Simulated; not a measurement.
Values are calculated unless marked as measured or tabulated.
Lr LV, configuration [Kr] 4d10 4f3. Code: a radial shooting solver on a logarithmic mesh with Libxc functionals. Model: Dirac Kohn-Sham, relativistic LDA (MacDonald-Vosko exchange, VWN5 correlation), spin-unpolarised, spherical densities, finite nucleus; open shells fill j = l - 1/2 first; Fermi nuclear charge, rms radius 5.95 fm (estimated from 0.836 A^(1/3) + 0.57 fm).

Spin-orbit splittings of the eigenvalues, e(l+1/2) - e(l-1/2), with zeta = 2 splitting/(2l+1) and mean radii in bohr:

shell  occ.  splitting (eV)  zeta (eV)  <r> j=l-1/2  <r> j=l+1/2
2p        6            6710       4474      0.03756      0.04933
3p        6            1616       1077       0.1148       0.1352
3d       10           306.3      122.5       0.1157       0.1215
4p        6           508.8      339.2       0.2494       0.2819
4d       10           95.59      38.24       0.2699       0.2784
4f        3           30.12      8.607       0.2513       0.2551
5p        0           208.8      139.2       0.4489       0.4919

Timing: the run behind this took 0.11 s of wall time on one thread (processor not recorded).
